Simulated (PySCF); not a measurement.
In(F)2(Me)(SH2) (CH5F2InS), SMILES S.[CH3][In]([F])[F] (of its parts, which are bonded in the computed structure), neutral, multiplicity 1.

The structure is a stationary point at B3LYP-D3(BJ)/def2-SVP. The structure was generated by enumeration; whether it is a known compound was not checked. The def2 effective core potentials stand for the cores of In; spin–orbit coupling is left out.

Calculation: PySCF with r2SCAN/def2-TZVP.

Isolated molecule, no solvent.

```
Quantity                                                                                                        Result
---------------------------------------------------------------------------------------------  -----------------------
total energy                                                                                        -829.26556 hartree
point group                                                                                                         Cs
highest occupied level                                                                                        -7.54 eV
lowest empty level                                                                                            -1.76 eV
orbital gap                                                                                                    5.78 eV
dipole moment                                                                                                   3.39 D
quadrupole, principal values (traceless, Buckingham form, about the centre of nuclear charge)  -8.17, -3.48, 11.64 D·Å
mean static polarisability                                                                       68.9 bohr³ (10.21 Å³)
polarisability, principal values                                                                57.9, 61.1, 87.6 bohr³
```
